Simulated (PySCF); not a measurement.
Cl5W (SMILES [Cl][W]([Cl])([Cl])([Cl])[Cl]), doublet, geometry from GFN2-xTB (such geometries of metal compounds can be far from the true shape) (core potentials on W).

The PySCF input:
```python
from pyscf import gto, scf, dft

mol = gto.M(
    atom='''
W    -0.00000000    0.00000000   -0.00000000
Cl    1.84552708   -0.40817670   -1.16797303
Cl    0.96233500   -0.98148675    1.86360069
Cl   -0.96233500    0.98148675   -1.86360069
Cl   -1.63595757   -1.50250559    0.05347170
Cl   -0.20956952    1.91068230    1.11450133
''',
    basis='def2-svpd',
    ecp={'W': 'def2-svpd'},
    spin=1,
    verbose=4,
)

mf = dft.UKS(mol)
mf.xc = 'b3lyp'
mf = mf.density_fit(auxbasis='def2-universal-jkfit')
mf.kernel()
mf.analyze()
```

Q: Give the total energy at the level DF-B3LYP/def2-SVPD in PySCF.

A: -2367.6920 Eh

Q: What HOMO energy does DF-B3LYP/def2-SVPD give?

A: -6.83 eV

Q: What nuclear repulsion energy does DF-B3LYP/def2-SVPD give?

A: 716.9873 Eh

These values belong to the state on which the SCF converged, which isn't shown to be the lowest.
